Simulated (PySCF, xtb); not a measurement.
CH8FNSi2, SMILES N[SiH2]C[SiH2]F.

GFN2-xTB run with xtb at its own geometry gives an orbital gap of 5.76 eV and a dipole moment of 2.97 D.

Geometry: PBE0-D3(BJ)/def2-SVP. The structure was generated by enumeration, and PubChem lists no compound with its InChIKey, so it may never have been made. The values are those of a single conformer.

Problem. What does PBE/def2-TZVP (PySCF) give? (An estimate is asked for; the answer gives what the named calculation found.)

Solution. gap 5.30 eV (levels -6.14 and -0.84 eV), dipole 2.70 D.
